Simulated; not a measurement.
Program: an electronic-structure code. Geometries: PBE0-D4/def2-TZVP. ΔE: electronic, gas phase. CCSD(T)/CBS is the MP2 limit (def2-TZVPP, def2-QZVPP) plus CCSD(T) − MP2 in def2-TZVPP, frozen cores. Functionals use def2-TZVPP. B3LYP here is the variant with VWN-RPA as its local correlation; programs differ in this. For Ge outer-core shells are correlated without core-valence functions, which leaves a few kJ/mol of doubt a bond. Scalar relativity is left out up to krypton. One conformer a species, not always the lowest.

`O[SiH](O)/C=[CH]\[GeH3]` + `NBS` → `NB[S][GeH3]` + `C=C[SiH](O)O`  (ligand exchange at a Ge–C bond)

`O[SiH](O)/C=[CH]\[GeH3]`:

Z-matrix (Å, degrees):
```
Si
O 1 1.644
C 1 1.851 2 105.1
O 1 1.643 2 113.2 3 121.4
H 1 1.482 2 110.9 3 -123.0
H 2 0.958 1 118.5 3 165.9
C 3 1.336 1 127.9 2 -9.7
H 3 1.093 1 115.2 2 170.2
H 4 0.959 1 117.2 2 -65.5
Ge 7 1.958 3 129.3 1 -1.1
H 7 1.091 3 117.6 1 179.6
H 10 1.543 7 105.5 3 -172.5
H 10 1.534 7 112.1 3 70.1
H 10 1.534 7 112.2 3 -54.9
```

`NBS`:

Cartesian coordinates in Å:
```
N 0.535 -0.865 -0.596
B 0.087 0.109 0.290
S -1.355 1.129 -0.134
H 0.110 -1.058 -1.487
H 1.329 -1.445 -0.391
H 0.651 0.273 1.329
H -1.357 1.856 0.991
```

`NB[S][GeH3]`:

Cartesian coordinates in Å:
```
N 1.673 1.053 1.302
B 0.733 0.559 0.404
S -0.313 -0.854 0.873
Ge -1.498 -1.041 -0.997
H 1.821 0.673 2.222
H 2.268 1.831 1.079
H 0.626 1.075 -0.671
H -2.461 -2.216 -0.775
H -0.565 -1.332 -2.183
H -2.283 0.253 -1.253
```

`C=C[SiH](O)O`:

```xyz
11

C    -1.759   -0.536    0.392
C    -0.749    0.247    0.765
Si    0.751    0.537   -0.279
O     0.532   -0.406   -1.608
O     2.135    0.187    0.538
H    -2.628   -0.700    1.023
H    -1.753   -1.044   -0.568
H    -0.807    0.736    1.736
H     0.938    1.957   -0.662
H     1.167   -0.317   -2.320
H     2.173   -0.662    0.982
```

**Question.** Is it downhill or uphill in electronic energy at CCSD(T)/CBS, and by how much? (Best estimate.)

**Answer.** Computed: Downhill: ΔE = -64.5 kJ/mol.

**Question.** What do these levels give: r2SCAN-D4, PBE0-D4, B3LYP, MP2/def2-TZVPP, SCS-MP2/def2-TZVPP, MP2/CBS(def2)? (An estimate is asked.)

**Answer.** The calculation gave: r2SCAN-D4 -67.2, PBE0-D4 -66.9, B3LYP -68.8, MP2/def2-TZVPP -65.8, SCS-MP2/def2-TZVPP -65.5, MP2/CBS(def2) -67.8 kJ/mol.

Largest T1 diagnostic among the species: 0.012.

The D4 term adds +4.7 kJ/mol with B3LYP and +2.7 kJ/mol with PBE0; it sums over pairs of atoms, weighted by their polarisabilities, and B3LYP, whose exchange is more repulsive, gets the larger term. In def2-TZVPP, CCSD(T) changes the Hartree–Fock value by +13.5 kJ/mol (the triples alone add +0.9 kJ/mol) and MP2 changes it by +10.3 kJ/mol.

Wall times of runs on species here (7 to 14 atoms): PBE0-D4/def2-TZVPP single point (4 runs), 1.6 to 2.5 s each on 2 to 4 threads, plus one NVIDIA H100 GPU for one of the runs; MP2/def2-QZVPP single point (4 runs), 6.5 to 20 s each on 2 to 4 threads, plus one NVIDIA H100 GPU for one of the runs; PBE0-D4/def2-TZVP relaxation (4 runs), 16 to 29 s each on 2 to 4 threads, plus one NVIDIA H100 GPU for one of the runs; PBE0-D4/def2-TZVP vibrational analysis (3 runs), 53 s to 2.1 min each on 2 to 4 threads. They ran on various AMD EPYC, Arm Neoverse and Intel Xeon processors (where recorded). Some hosts and some GPUs were shared with other jobs. The program was a development build.
